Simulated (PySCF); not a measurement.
**The 3-electron isoelectronic series, spin-free X2C**

Calculated with PySCF 2.14 from differences of total energies of unrestricted determinants, without spin-orbit coupling. Each ion has its own even-tempered basis scaled to its charge (18s8p5d5f4g for the first); frozen: nothing. Ionisation energies in eV, correlation energies of the ion in mhartree.

| ion | configuration | UHF | LDA | PBE | PBE0 | r2SCAN | MP2 (all electrons) | E_corr MP2 | NIST (with spin-orbit, Breit and QED) |
| --- | --- | --- | --- | --- | --- | --- | --- | --- | --- |
| Pt⁷⁵⁺ | [He] 2s1 (2S) | 22237.7 | 22223.4 | 22246.5 | 22244.3 | 22233.6 | 22237.9 | -85.9 | 22205.7 ± 0.3 (t) |
| Au⁷⁶⁺ | [He] 2s1 (2S) | 22901.6 | 22887.0 | 22910.6 | 22908.4 | 22897.5 | 22901.9 | -87.1 | 22868.1 ± 0.3 (t) |
| Hg⁷⁷⁺ | [He] 2s1 (2S) | 23579.2 | 23564.2 | 23588.4 | 23586.1 | 23575.0 | 23579.4 | -88.3 | 23544.1 ± 0.3 (t) |
| Tl⁷⁸⁺ | [He] 2s1 (2S) | 24270.7 | 24255.4 | 24280.2 | 24277.9 | 24266.6 | 24270.9 | -89.6 | 24234.1 ± 0.4 (t) |
| Pb⁷⁹⁺ | [He] 2s1 (2S) | 24976.5 | 24960.8 | 24986.2 | 24983.8 | 24972.3 | 24976.7 | -91.0 | 24938.2 ± 0.4 (t) |
| Bi⁸⁰⁺ | [He] 2s1 (2S) | 25696.9 | 25680.9 | 25706.9 | 25704.5 | 25692.8 | 25697.2 | -92.3 | 25656.9 ± 0.4 (t) |
| Po⁸¹⁺ | [He] 2s1 (2S) | 26432.3 | 26415.9 | 26442.6 | 26440.0 | 26428.1 | 26432.5 | -93.8 | 26390.4 ± 0.4 (t) |
| At⁸²⁺ | [He] 2s1 (2S) | 27182.9 | 27166.1 | 27193.5 | 27190.9 | 27178.7 | 27183.1 | -95.2 | 27139 ± 0.4 (t) |
| Rn⁸³⁺ | [He] 2s1 (2S) | 27948.7 | 27931.5 | 27959.6 | 27956.9 | 27944.6 | 27949.0 | -96.9 | 27903.1 ± 0.5 (t) |
| Fr⁸⁴⁺ | [He] 2s1 (2S) | 28730.9 | 28713.3 | 28742.1 | 28739.3 | 28726.8 | 28731.2 | -98.4 | 28683.4 ± 0.5 (t) |

Each ion has its own basis, so a series isn't perfectly smooth.

NIST values marked (s) are semi-empirical, (t) theoretical. Open shells are high-spin determinants of the terms that Hund's rules give.

At high Z the X2C-1e correlation energies are inflated by the missing two-electron picture change in the 1s pairs.
